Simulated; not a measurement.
Bonds to the group Y in Y-Te(OH). Isolated molecules, 0 K electronic values unless said otherwise. Each species was relaxed from one start; no search for lower structures was made at this level. In the def2 sets, heavy atoms carry core potentials. Strings in code marks are SMILES.

Quantity: electronic energy of homolysis of the metal–ligand bond (relaxed doublet parts, no counterpoise, zero-point or spin–orbit term), in kcal/mol.

Fragment left after the loss: `O[Te]` (neutral, multiplicity 2). Bound species: trifluoromethyl: `O[Te]C(F)(F)F` (H–O–Te–C torsion 85°) (neutral, multiplicity 1), with this geometry (Å):

```xyz
7

O      1.8501    -0.8123    -0.6262
Te     0.6205    -1.0761     0.9367
C     -0.9479     0.2576     0.1439
F     -0.4806     1.4882    -0.0926
F     -1.4912    -0.1903    -0.9875
F     -1.9139     0.3418     1.0727
H      2.3633    -0.0089    -0.4471
```

Problem. Estimate the electronic energy of homolysis of the metal–ligand bond (relaxed doublet parts, no counterpoise, zero-point or spin–orbit term) that CAM-B3LYP-D3(BJ)/def2-TZVP // B3LYP-D3(BJ)/def2-SVP returns for this input.

Solution. 51.5 kcal/mol.
